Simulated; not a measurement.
Values are calculated unless marked as measured or tabulated.
He+, 1 electrons, occupied as 1s(up 1, down 0) (the NIST ground configuration). Level of theory: non-relativistic Kohn-Sham, PBE, spin-polarised, spherical densities, point nucleus (a radial shooting solver on a logarithmic mesh with Libxc functionals).

Radial electron density D(r) = 4 pi r^2 rho(r):

r (bohr),D(r) (e/bohr)
0.04943,0.06512
0.05755,0.08538
0.067,0.1114
0.07799,0.1443
0.0908,0.1856
0.1057,0.2368
0.1231,0.2990
0.1433,0.3731
0.1668,0.4595
0.1942,0.5569
0.226,0.6629
0.2631,0.7724
0.3063,0.8782
0.3566,0.9703
0.4151,1.037
0.4833,1.067
0.5626,1.051
0.655,0.9827
0.7625,0.8664
0.8877,0.7136
1.033,0.5436
1.203,0.3787
1.401,0.2383
1.63,0.1333
1.898,0.06509
2.21,0.02705
2.572,0.009304
2.995,0.002568

D(r) has 1 maximum, at r = 0.495 bohr.

The run behind this needed 0.03 s (wall time) on one thread of Arm Neoverse V2. The host was shared with other jobs.
